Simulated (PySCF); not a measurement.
**How methods differ on the ionisation energy of Pu⁷⁷⁺**

Pu⁷⁷⁺ [Ne] 3s2 3p5 (2P) → Pu⁷⁸⁺ [Ne] 3s2 3p4 (3P), as a difference of total energies. All numbers are calculated (PySCF 2.14, the non-relativistic Hamiltonian (point nucleus), in an uncontracted even-tempered set (16 s from 27 bohr⁻², ratio 2.5; 10 p from 35 bohr⁻², ratio 2.5; 4 d from 140 bohr⁻², ratio 2.7; 4 f from 210 bohr⁻², ratio 2.7)). Correlated levels: outer shells: 1s2 frozen; virtual orbitals above 40 to 60 times the deepest correlated orbital energy dropped. The calculations carry no spin-orbit coupling.

| method | ionisation energy (eV) |
| --- | --- |
| UHF | 10101.6 |
| LDA | 10104.1 |
| PBE | 10105.3 |
| PBE0 | 10104.9 |
| r2SCAN | 10104.9 |
| BHandHLYP | 10104.5 |
| B97-3 | 10104.9 |
| MP2 (outer shells) | 10102.5 |
| SCS-MP2 (outer shells) | 10102.3 |

Spin-orbit coupling is strong in these open shells (close to jj coupling). The scalar numbers leave it out and a first-order estimate fails, so it can dominate the gap to the real levels.

All relativistic terms are absent from these numbers, so their closeness to the reference says little about the methods.

For comparison: 10390 ± 120 eV (theoretical estimate listed by NIST; NIST Atomic Spectra Database, ionization energies).
